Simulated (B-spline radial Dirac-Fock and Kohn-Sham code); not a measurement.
# Auger decay of the L2 hole in Cm⁵⁺

System: curium as Cm⁵⁺ in the configuration [Rn] 5f5.

The computed values come from a B-spline atomic structure program: one-electron (LDA, Dirac) transition rates at Dirac-Fock energies. Kinetic energies are configuration averages from the vacuum level; the two-hole energies are estimated from single-hole states.

```
transition  kinetic energy (eV)  width (meV)  share (%)
   L2-L3M4                230.7         1360       24.0
   L2-L3M5                458.4          301        5.3
   L2-L3N2               3034.6          259        4.6
   L2-L3N4               3625.6          273        4.8
   L2-M1M2              11193.5          151        2.7
   L2-M2M3              12686.5          354        6.2
   L2-M2M4              13306.5          156        2.8
   L2-M2M5              13511.2          222        3.9
   L2-M3M4              14403.9          181        3.2
   L2-M4M5              15227.4          510        9.0
```

Coster-Kronig rates are the weakest part of this model and often come out 1.5 to 2.5 times too large. The listed channels hold 66 % of the non-radiative rate. Summed by principal shells, of 5.67 eV in all: LMM 34.0 %, LLM 29.3 %, LMN 15.2 %, LLN 12.4 %, LMO 3.3 %, LLO 2.6 %.
